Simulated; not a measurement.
Md48+, 53 electrons, occupied as [Kr] 4d10 4f7. All-electron calculation, Dirac Kohn-Sham, BLYP, spin-unpolarised, spherical densities, finite nucleus; open shells fill j = l - 1/2 first; Fermi nuclear charge, rms radius 5.89 fm (estimated from 0.836 A^(1/3) + 0.57 fm). Program: a radial shooting solver on a logarithmic mesh with Libxc functionals.

Unscreened Slater integrals over Kohn-Sham orbitals (hartree). Large and small components are both included.

| integral | value |
|---|---|
| F0(4f7/2,4f7/2) | 3.3320 |
| F2(4f7/2,4f7/2) | 1.7853 |
| F4(4f7/2,4f7/2) | 1.1704 |
| F6(4f7/2,4f7/2) | 0.85814 |
| F0(4f7/2,4f5/2) | 3.3565 |
| F2(4f7/2,4f5/2) | 1.7940 |
| F4(4f7/2,4f5/2) | 1.1751 |
| G2(4f7/2,4f5/2) | 1.7689 |
| G4(4f7/2,4f5/2) | 1.1593 |
| G6(4f7/2,4f5/2) | 0.84992 |
| F0(4f7/2,4d5/2) | 3.1569 |
| F2(4f7/2,4d5/2) | 1.5673 |
| F4(4f7/2,4d5/2) | 1.0157 |
| G1(4f7/2,4d5/2) | 1.5740 |
| G3(4f7/2,4d5/2) | 1.0953 |
| G5(4f7/2,4d5/2) | 0.80757 |
| F0(4f7/2,4d3/2) | 3.2117 |
| F2(4f7/2,4d3/2) | 1.6056 |
| G3(4f7/2,4d3/2) | 1.1369 |
| G5(4f7/2,4d3/2) | 0.83456 |
| F0(4f5/2,4f5/2) | 3.3818 |
| F2(4f5/2,4f5/2) | 1.8038 |
| F4(4f5/2,4f5/2) | 1.1806 |
| F0(4f5/2,4d5/2) | 3.1772 |
| F2(4f5/2,4d5/2) | 1.5659 |
| F4(4f5/2,4d5/2) | 1.0110 |
| G1(4f5/2,4d5/2) | 1.5503 |
| G3(4f5/2,4d5/2) | 1.0794 |
| G5(4f5/2,4d5/2) | 0.79589 |
| F0(4f5/2,4d3/2) | 3.2334 |
| F2(4f5/2,4d3/2) | 1.6056 |
| G1(4f5/2,4d3/2) | 1.6511 |
| G3(4f5/2,4d3/2) | 1.1383 |
| F0(4d5/2,4d5/2) | 3.0615 |
| F2(4d5/2,4d5/2) | 1.5553 |
| F4(4d5/2,4d5/2) | 1.0572 |
| F0(4d5/2,4d3/2) | 3.1088 |
| F2(4d5/2,4d3/2) | 1.5730 |
| G2(4d5/2,4d3/2) | 1.5563 |
| G4(4d5/2,4d3/2) | 1.0585 |
| F0(4d3/2,4d3/2) | 3.1596 |
| F2(4d3/2,4d3/2) | 1.5965 |

The calculation behind this took 0.11 s of wall time on one thread (processor not recorded).
